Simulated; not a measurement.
A set of 12 reactions (redistribution), with CCSD(T)/CBS values in kJ/mol:

| reaction | ΔE |
| --- | --- |
| `CO[SiH](F)[SiH3]` + `[SiH3]O[SiH2][SiH3]` → `F[SiH]([SiH3])[SiH3]` + `CO[SiH2]O[SiH3]` | -6.2 |
| `[OH][Ge]([Cl])([Cl])[Cl]` + `CC[N](C)[Hf]([OH])([OH])[F]` → `CC[N](C)[Ge]([Cl])([Cl])[Cl]` + `[OH][Hf]([OH])([OH])[F]` | -60.8 |
| `[AlH2][O]P` + `C[BH][SbH2]` → `C[BH][AlH2]` + `P[O][SbH2]` | 197.9 |
| `C[CH2][InH][F]` + `CC(C)[SiH]` → `C[CH2][InH][CH](C)C` + `F[SiH]` | -49.3 |
| `[SiH3]N[SiH2]Br` + `F[Si](F)(Cl)[NH][GeH2][Cl]` → `F[SiH](Br)N[SiH3]` + `F[SiH](Cl)[NH][GeH2][Cl]` | 0.9 |
| `[Cl][InH][SeH]` + `C[Se]C(O)O` → `C[Se][InH][Cl]` + `OC(O)[SeH]` | 18.4 |
| `C#[C][GeH2][CH3]` + `C#[C][Zn][F]` → `C#[C][GeH2][C]#C` + `[CH3][Zn][F]` | 24.5 |
| `O[SiH](O)S` + `C[O][Al]([NH2])[NH2]` → `CO[SiH](O)S` + `[NH2][Al]([NH2])[OH]` | -8.2 |
| `ClBB[SeH]` + `CB(C)CO` → `CB(C)[SeH]` + `OCBBCl` | 9.7 |
| `N[Si@H](F)S[Si@@H](N)Cl` + `S[SiH](Cl)Cl` → `N[SiH2]S[SiH](N)F` + `S[Si](Cl)(Cl)Cl` | 10.9 |
| `F[SiH2]N[SiH2][SiH3]` + `N[SiH2]CF` → `N[SiH2][SiH2][SiH3]` + `FCN[SiH2]F` | 66.8 |
| `C[CH2][Sn][OH]` + `[F][Zn-]1[O]C(C(F)(F)F)=CC(C(F)(F)F)=[O+]1` → `[OH][Sn-]1[O]C(C(F)(F)F)=CC(C(F)(F)F)=[O+]1` + `C[CH2][Zn][F]` | -49.0 |

Isolated molecules relaxed with PBE0-D4/def2-TZVP; ΔE leaves out vibrations. CCSD(T)/CBS is the MP2 limit (def2-TZVPP, def2-QZVPP) plus CCSD(T) − MP2 in def2-TZVPP, frozen cores. This one scheme is used for every species. Functionals use def2-TZVPP. B3LYP here is the variant with VWN-RPA as its local correlation; programs differ in this. def2 core potentials past Kr. For Br, Ge, Hf, In, Sb, Se, Sn outer-core shells are correlated without core-valence functions, which leaves a few kJ/mol of doubt a bond. Scalar relativity is left out up to krypton. One conformer a species, not always the lowest. Close contacts that the SMILES don't draw, and that count in the energies: B···O 1.69 Å in `OCBBCl`.

(1) Give the mean, mean absolute and largest difference (level minus CCSD(T)/CBS, kJ/mol) for: PBE-D4, r2SCAN-D4, ωB97M-V, B2PLYP, PBE, B3LYP, HF/def2-TZVPP, MP2/def2-TZVPP, SCS-MP2/def2-TZVPP, CCSD(T)/def2-TZVPP, MP2/def2-QZVPP, SCS-MP2/def2-QZVPP, HF/CBS(def2), MP2/CBS(def2). (An estimate is asked.)

The largest T1 diagnostic in the set is 0.017, for `C#[C][Zn][F]` (customary mark 0.02).

CCSD(T)/CBS is a level of theory with its own doubt, and the functionals carry their triple-zeta basis error, so these figures describe this set and don't rank the functionals.

## Answers

(1) The calculation gave: 
```tsv
level	mean	mean absolute	largest
PBE-D4	-3.3	9.6	26.3
r2SCAN-D4	0.5	5.8	24.4
ωB97M-V	0.1	2.4	-9.8
B2PLYP	0.6	2.5	-9.3
PBE	-2.5	9.9	27.2
B3LYP	0.3	4.8	-13.8
HF/def2-TZVPP	8.0	10.2	31.2
MP2/def2-TZVPP	0.0	3.9	14.7
SCS-MP2/def2-TZVPP	0.5	2.9	-6.9
CCSD(T)/def2-TZVPP	1.0	3.2	6.7
MP2/def2-QZVPP	-0.6	3.5	11.6
SCS-MP2/def2-QZVPP	0.1	2.1	7.4
HF/CBS(def2)	8.2	10.5	34.4
MP2/CBS(def2)	-1.1	4.3	-13.9
```

Wall-clock times of runs on species here (3 to 19 atoms): PBE-D4/def2-TZVPP single point (48 runs), 0.45 to 11 s each on 2 to 11 threads, plus one NVIDIA H100 GPU for 9 of the runs; r2SCAN-D4/def2-TZVPP single point (48 runs), 1 to 11 s each on 2 to 11 threads, plus one NVIDIA H100 GPU for 9 of the runs; wB97M-V/def2-TZVPP single point (48 runs), 1.6 to 33 s each on 2 to 11 threads, plus one NVIDIA H100 GPU for 9 of the runs; MP2/def2-QZVPP single point (41 runs), 3.4 to 51 s each on 2 to 11 threads, plus one NVIDIA H100 GPU for 8 of the runs; PBE0-D4/def2-TZVP relaxation (48 runs), 3 s to 3.1 min each on 2 to 11 threads, plus one NVIDIA H100 GPU for 10 of the runs; PBE0-D4/def2-TZVP vibrational analysis (34 runs), 3.7 s to 3.9 min each on 2 to 11 threads, plus one NVIDIA H100 GPU for 3 of the runs. They ran on various AMD EPYC, Arm Neoverse and Intel Xeon processors (where recorded). Some hosts and some GPUs were shared, and the program was a development build.
